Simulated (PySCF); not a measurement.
These 4 structures share the formula C8H8O. Method used: PBE0-D3(BJ)/def2-SVP geometry optimisation, gas phase (PySCF 2.14.0). One conformer each; no zero-point energy, no entropy. No frequencies were run at this level. Point groups hold within 0.08 Å.

Problem. Order them by energy at this level, lowest first, and give relative energies in kJ/mol.
A. `[CH3:1][c:2]1[cH:3][cH:4][c:5]([CH:6]=[O:7])[cH:8][cH:9]1` with C4–C5–C6–O7 0° (p-tolualdehyde)
B. `[O:1]=[CH:2][CH2:3][c:4]1[cH:5][cH:6][cH:7][cH:8][cH:9]1` with O1–C2–C3–C4 -125°, C2–C3–C4–C5 -99°
C. `[CH2:1]=[CH:2][c:3]1[cH:4][cH:5][c:6]([OH:7])[cH:8][cH:9]1` with C1–C2–C3–C4 173°, C5–C6–O7–H 180° (4-vinylphenol)
D. `O=c1ccc(ccc1)C`

Solution. A (0.0), B (30.1), C (52.7), D (104.7).

```tsv
SMILES	E (Eh)	E rel (kJ/mol)	dipole (D)	point group	A, B, C (MHz)
Cc1ccc(C=O)cc1	-384.17936	0.0	3.73	–	4993, 987.6, 828.8
O=CCc1ccccc1	-384.16790	30.1	2.62	C1	4092, 980.6, 857.4
C=Cc1ccc(O)cc1	-384.15928	52.7	1.45	near Cs	5050, 988.7, 827.4
Cc1cccc(=O)cc1	-384.13949	104.7	4.81	Cs	3420, 1237, 913.7
```

Cost: 4 timed runs behind this (PBE0-D3(BJ)/def2-SVP geometry optimisation; inputs of 17 atoms) took 44 s to 2.5 min of wall time each, on one thread of various AMD EPYC and Intel Xeon processors (where recorded). Some hosts were shared with other jobs.
